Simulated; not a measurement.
Species: InH, charge 0, multiplicity 3 (an excited state: the ground state of InH is a closed-shell singlet, and the electron affinities below are those of the triplet). SMILES: [InH]
Geometry from a B3LYP-D3(BJ)/def2-TZVP optimisation:
```xyz
2

In     0.0000     0.0000    -0.0361
H      0.0000     0.0000     1.7665
```
Charge 0, spin multiplicity 3.

Quantity: vertical electron affinity (to the doublet state of charge -1; a negative value means that the extra electron is unbound and the number depends on the basis; each state is the SCF solution reached for its spin), in eV. Correlated levels leave the core frozen; radicals and triplets are spin-unrestricted; no spin-orbit term is included. Frozen are the shells of the preceding noble gas and the d and f shells that filled before the atom's block. Elements after Kr use the def2 effective core potentials (scalar-relativistic). Only the aug- sets hold the full diffuse shells that anions need, so the other rows hang on the basis. Basis-set limits of correlation are two-point, X^-3; Hartree-Fock from the larger set.

| level | program | vertical electron affinity (eV) |
|---|---|---|
| HF/def2-SVPD | unnamed code | 1.07 |
| SVWN5/def2-TZVPD | unnamed code | 2.42 |
| CAM-B3LYP/def2-TZVPD | unnamed code | 2.29 |
| MP2/def2-SVPD | unnamed code | 1.65 |
| MP2/def2-QZVPPD | unnamed code | 1.94 |
| RI-MP2/def2-TZVPPD | unnamed code | 1.87 |
| RI-MP2/CBS(def2-TZVPPD,def2-QZVPPD) | unnamed code | 1.98 |
| SCS-MP2/def2-TZVPPD | unnamed code | 1.95 |
| CCSD/def2-SVPD | unnamed code | 1.81 |
